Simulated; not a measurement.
Polarisabilities and homonuclear dispersion coefficients (atomic units). Code: a radial shooting solver on a logarithmic mesh with Libxc functionals. Model: scalar-relativistic Kohn-Sham, LDA (Slater exchange, Perdew-Wang correlation), spin-polarised, spherical densities, finite nucleus; open shells are filled with parallel spins first (spin-orbit coupling, left out, can overturn this in heavy ions); Fermi nuclear charge, rms radius of each element as measured or else 0.836 A^(1/3) + 0.57 fm. Response by self-consistent Sternheimer equations with the Hartree and adiabatic LDA kernel, the relativistic mass of each level held fixed and spin-orbit coupling left out. For heavy and open-shell atoms this level of theory can miss by tens of per cent. "Uncoupled" leaves out the induced potential. Quadrupole and octupole values are given only where no p, d or f shell is open.

species      configuration  alpha1 (bohr^3)  alpha1, uncoupled  alpha2 (bohr^5)  alpha3 (bohr^7)        C6        C8  recommended alpha1
Po+               [Hg] 6p3            25.76              40.53                -                -         -         -                   -
Ho           [Xe] 4f11 6s2            140.1              272.5                -                -      1999         -          165 +/- 10
Pr2+              [Xe] 4f3            15.74              43.49                -                -     71.08         -                   -
Ar                    [Ar]            12.03              18.00            61.52            693.0     70.68      1905    11.083 +/- 0.007
Fm2+             [Rn] 5f12            9.838              24.27                -                -     70.50         -                   -
Ta+      [Xe] 4f14 5d3 6s1            39.06              64.38                -                -     333.2         -                   -
Ho2+             [Xe] 4f11            8.775              22.02                -                -     43.57         -                   -
Be3+                   1s1          0.01894            0.01890         0.004247         0.002465  0.001762  0.002251                   -

Recommended values: Schwerdtfeger and Nagle, table of static dipole polarisabilities (2023 update), measured or computed.

Run times: 7 timed runs behind this took 0.16 to 6.3 s of wall time each (median 4.4 s), on one thread (processor not recorded).
